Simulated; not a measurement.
Start from `[CH3][Hf]([F])([F])[F]` and change one element to get `[CH3][Ti]([F])([F])[F]`.

PBE0-D4/def2-TZVP geometries, multiplicity 1.

Elements past krypton have def2 core potentials. Scalar relativity is left out up to krypton.

```json
{"property": "HOMO–LUMO gap (PBE0/def2-TZVPP) / eV", "`[CH3][Hf]([F])([F])[F]`": "7.90"}
{"property": "zero-point energy (PBE0-D4/def2-TZVP) / kJ/mol", "`[CH3][Hf]([F])([F])[F]`": "105.7"}
{"property": "size of the dipole moment (B3LYP/def2-TZVPP) / D", "`[CH3][Hf]([F])([F])[F]`": "1.02"}
{"property": "HOMO energy (B3LYP/def2-TZVPP) / eV", "`[CH3][Hf]([F])([F])[F]`": "-8.28"}
{"property": "LUMO energy (ωB97M-V/def2-TZVPP) / eV", "`[CH3][Hf]([F])([F])[F]`": "0.60"}
{"property": "size of the dipole moment (PBE/def2-TZVPP) / D", "`[CH3][Hf]([F])([F])[F]`": "0.99"}
```

Problem. Give the same properties after the change, and the shifts. (An estimate is asked.)

Solution. Computed: 
| property | `[CH3][Ti]([F])([F])[F]` | shift |
| --- | --- | --- |
| HOMO–LUMO gap (PBE0/def2-TZVPP) / eV | 6.41 | -1.49 |
| zero-point energy (PBE0-D4/def2-TZVP) / kJ/mol | 109.8 | 4.1 |
| size of the dipole moment (B3LYP/def2-TZVPP) / D | 1.57 | 0.55 |
| HOMO energy (B3LYP/def2-TZVPP) / eV | -8.67 | -0.39 |
| LUMO energy (ωB97M-V/def2-TZVPP) / eV | -0.09 | -0.69 |
| size of the dipole moment (PBE/def2-TZVPP) / D | 1.33 | 0.34 |

With PBE0 the HOMO falls by 0.39 eV and the LUMO falls by 1.88 eV, so the gap narrows by about 1.49 eV. PBE moves the HOMO by -0.23 eV and ωB97M-V by -0.47 eV. Dipoles are sizes alone; their direction can turn.

B3LYP here is the variant with VWN-RPA as its local correlation; programs differ in this.

Positive LUMOs are unbound, so they and the gaps depend on the basis.

Wall times of runs on species here (8 atoms): PBE0-D4/def2-TZVPP single point (2 runs), 1.9 to 2.5 s each; B97M-V/def2-TZVPP single point (2 runs), 5.5 to 7 s each; wB97M-V/def2-TZVPP single point (2 runs), 7 to 8.5 s each; PBE0-D4/def2-TZVP relaxation (2 runs), 11 to 16 s each; PBE0-D4/def2-TZVP vibrational analysis (2 runs), 71 to 73 s each. They ran on 4 threads of Arm Neoverse V2 or Intel Xeon Platinum 8488C. The hosts were shared, so the times are rough. The program was a development build.
